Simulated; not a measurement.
Reactions of C10H20, SMILES `C=CCCCCCCCC`.

Isolated molecules relaxed with PBE0-D4/def2-TZVP; ΔE leaves out vibrations. CBS: MP2 limit from def2 TZ/QZ plus the TZ coupled-cluster correction, frozen cores. This one scheme is used for every species, atoms too. For atomizations the MP2-based limit and the directly extrapolated one differ by several kJ/mol either way, and by 10 to 25 for some Ge, Se and Sn compounds, so smaller differences from it don't rank the levels. Functionals use def2-TZVPP. No spin–orbit coupling; open shells (•) take unrestricted orbitals. Spin–orbit coupling would lower the free atoms: a little for C. One conformer a species, not always the lowest.

```
                                                 reaction  r2SCAN-D4 (kJ/mol)  CCSD(T)/CBS(def2) (kJ/mol)
`C=CCCCCCCCC` + `Sc1ccccc1` → `CCSc1ccccc1` + `C=CCCCCCC`                  -5                          -2
          `C=CCCCCCCCC` + `CC=O` → `CCCCCCC=O` + `C=CCCC`                  -3                          -2
            `C=CCCCCCCCC` + `CCO` → `CCCCCCCO` + `C=CCCC`                   0                           0
             `C=CCCCCCCCC` + CH₃OH → `CCCCOC` + `C=CCCCC`                  17                          26
                `C=CCCCCCCCC` + CH₄ → `C=CCCCC` + `CCCCC`                   8                           9
               `C=CCCCCCCCC` + HCl → `CCCCCCCCCl` + `C=C`                  23                          24
                `C=CCCCCCCCC` + H₂S → `C=CCCS` + `CCCCCC`                   9                          13
        `C=CCCCCCCCC` + `CCCC` → `CCCC(C)CC` + `C=CCCCCC`                  -1                          -2
                            `C=CCCCCCCCC` → 10 C• + 20 H•               12245                       12214
                `C=CCCCCCCCC` + H₂S → `CCCS` + `C=CCCCCC`                   6                          10
```

Largest T1 diagnostic: 0.014, for `CC=O`.

Wall-clock times of runs on species here (2 to 30 atoms): PBE0-D4/def2-TZVPP single point (24 runs), 0.2 to 15 s each on 2 to 4 threads, plus one NVIDIA H100 GPU for 13 of the runs; PBE0-D4/def2-TZVP vibrational analysis (10 runs), 1.5 s to 3.1 min each on 2 to 4 threads, plus one NVIDIA H100 GPU for one of the runs. They ran on AMD EPYC 7R13 or Arm Neoverse V1 (where recorded). Some hosts and some GPUs were shared, and the program was a development build.
